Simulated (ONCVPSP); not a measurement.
**Building the ONCV potential for Lr (PBEsol, scalar-relativistic).**

- Element: Lr
- Generator: ONCVPSP 4.0.1
- Type: optimised norm-conserving Vanderbilt (ONCV)
- Functional: PBEsol
- Relativity: scalar-relativistic
- Frozen core: [Rn]
- Valence charge: 17
- Reference configuration: 5f14 7s1.5 7p1.5
- Partial waves: 7s: rc 2.55 bohr, ncon 4, nbas 8, qcut 2.3 1/bohr, 1 projector; 7p: rc 3.40 bohr, ncon 4, nbas 7, qcut 2.5 1/bohr, 2 projectors, debl 3.9 Ha; d scattering state at 0.03 Ha: rc 3.35 bohr, ncon 3, nbas 8, qcut 3.1 1/bohr, 3 projectors, debl 2.5 Ha; 5f: rc 1.40 bohr, ncon 4, nbas 9, qcut 12.9 1/bohr, 2 projectors, debl 0.4 Ha
- Local potential: polynomial inside 0.85 bohr (lpopt 5, dvloc0 0 Ha)
- Core correction: Teter function, fcfact 5, rcfact 1.5

In the d channel the program set the typed energies aside and used -0.135, 2.365, 4.865 Ha. In the f channel the program set the typed energies aside and used -0.562, 0.250 Ha.

All-electron outer shells of the reference configuration (PBEsol, scalar-relativistic, ld1.x):

```tsv
shell	level (eV)	outermost node (bohr)	outermost maximum (bohr)
6p	-33.38	0.72	1.32
5f	-15.31	0.35	0.76
7s	-7.14	1.40	2.79
7p	-2.25	1.83	4.17
```

Calculated quality:

```
Cutoffs needed             : 65 Ha and 72 Ha (the cutoffs (Ha) at which the residual kinetic energy of the hardest occupied pseudo-wave falls to 1 and 0.1 mHa per electron)
Ghost test                 : ghosts flagged at negative energy: s at -871.7 eV, s at -255.0 eV, p at -437.0 eV, d at -166.2 eV, f at -1635.4 eV; GHOST(+) flagged for p at 16.7 eV; a true bound ghost makes a file unfit for plane-wave use
Configuration tests        : 1 of 4 tests not solved or not reliable
rms error of d²Exc/dni dnj : 5.78 mHa without and 5.45 mHa with the model core
```

Generation and tests took about 5.7 s on one core of a shared server CPU.
